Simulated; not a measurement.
A set of 12 reactions (ligand exchange), with CCSD(T)/CBS values in kJ/mol:

| reaction | ΔE |
| --- | --- |
| `Cl[CH2][GeH3]` + `O[SiH](O)F` → `O[SiH](F)[O][GeH3]` + `CCl` | -58.2 |
| `C[N]([SiH2]Cl)[GeH2][Cl]` + `C=C[NH][GeH3]` → `C=C[N]([GeH3])[SiH2]Cl` + `C[NH][GeH2][Cl]` | -4.9 |
| `N[Si](F)(F)[SiH3]` + H–F → `F[SiH3]` + `N[SiH](F)F` | -137.5 |
| `O=C[Te][SiH2][AlH2]` + `O[SiH2][AlH2]` → `[AlH2][O][SiH2][AlH2]` + `O=C[Te][SiH3]` | -128.6 |
| `[GeH3][I]` + `NC(=O)S` → `O=C(S)[NH][GeH3]` + HI | 55.8 |
| `BN=CC` + H₂Se → `B[SeH]` + `CC=N` | 23.9 |
| `B[SiH]1BS1` + `CC(O)[SeH]` → `B[Se]C(C)O` + `B1[SiH2]S1` | -116.3 |
| `F[CH2][InH2]` + `B[SiH](F)S` → `B[SiH](F)[S][InH2]` + `CF` | -188.3 |
| `O[SiH](O)[GeH3]` + `OC(F)(F)F` → `FC(F)(F)[O][GeH3]` + `O[SiH2]O` | -30.7 |
| `[GeH3][SiH2][GeH3]` + `SS` → `S[S][GeH3]` + `[SiH3][GeH3]` | -22.4 |
| `CB(O)OCF` + H₂Se → `CB(O)[SeH]` + `OCF` | 62.3 |
| `O[SiH2][SiH2]CF` + `O[SiH2]S` → `O[SiH2]O[SiH2]S` + `FC[SiH3]` | -141.9 |

Program: an electronic-structure code. Geometries: PBE0-D4/def2-TZVP. ΔE: electronic, gas phase. CCSD(T)/CBS adds triple-zeta CCSD(T) − MP2 to the extrapolated MP2 energy (def2 sets, frozen cores). This one scheme is used for every species. DFT in def2-TZVPP. B3LYP here is the variant with VWN-RPA as its local correlation; programs differ in this. def2 core potentials past Kr. For Ge, I, In, Se, Te outer-core shells are correlated without core-valence functions, which leaves a few kJ/mol of doubt a bond. Scalar relativity is left out up to krypton. Each species was taken in one conformer, which may not be the lowest. Close contacts that the SMILES don't draw, and that count in the energies: Al···Te 2.86 Å in `O=C[Te][SiH2][AlH2]`; S···B 2.08 Å in `B[SiH](F)S`; S···B 2.09 Å in `B[SiH](F)[S][InH2]`.

Question: Give the mean, mean absolute and largest difference (level minus CCSD(T)/CBS, kJ/mol) for: PBE-D4, r2SCAN-D4, PBE0-D4, B2PLYP, PBE, r2SCAN, PBE0, B3LYP, HF/def2-TZVPP, SCS-MP2/def2-TZVPP, CCSD/def2-TZVPP, CCSD(T)/def2-TZVPP, HF/def2-QZVPP, CCSD/CBS(def2). (Best estimate.)

Answer: The calculation gave: 
```csv
level,mean,mean absolute,largest
PBE-D4,13.0,14.2,27.0
r2SCAN-D4,4.6,5.0,14.2
PBE0-D4,9.4,9.9,18.6
B2PLYP,-0.4,7.2,20.0
PBE,13.2,14.5,30.0
r2SCAN,4.6,5.0,13.9
PBE0,9.5,10.2,20.2
B3LYP,3.8,9.9,34.6
HF/def2-TZVPP,-8.6,19.3,-50.0
SCS-MP2/def2-TZVPP,-6.0,7.8,-17.4
CCSD/def2-TZVPP,-1.2,5.3,13.1
CCSD(T)/def2-TZVPP,-0.6,3.1,9.3
HF/def2-QZVPP,-9.3,20.5,-53.0
CCSD/CBS(def2),-0.6,2.6,-8.1
```

The largest T1 diagnostic in the set is 0.020, for `B[SiH]1BS1` (customary mark 0.02).

CCSD(T)/CBS is a level of theory with its own doubt, and the functionals carry their triple-zeta basis error, so these figures describe this set and don't rank the functionals.

Wall times of runs on species here (2 to 14 atoms): PBE-D4/def2-TZVPP single point (47 runs), 0.2 to 10 s each on 2 to 4 threads, plus one NVIDIA H100 GPU for 2 of the runs; r2SCAN-D4/def2-TZVPP single point (47 runs), 0.5 to 14 s each on 2 to 4 threads, plus one NVIDIA H100 GPU for 2 of the runs; PBE0-D4/def2-TZVP relaxation (47 runs), 0.76 s to 4 min each on 2 to 4 threads, plus one NVIDIA H100 GPU for 2 of the runs; PBE0-D4/def2-TZVP vibrational analysis (41 runs), 1.2 s to 5.7 min each on 2 to 4 threads. They ran on various AMD EPYC, Arm Neoverse and Intel Xeon processors (where recorded). Some hosts and some GPUs were shared, and the program was a development build.
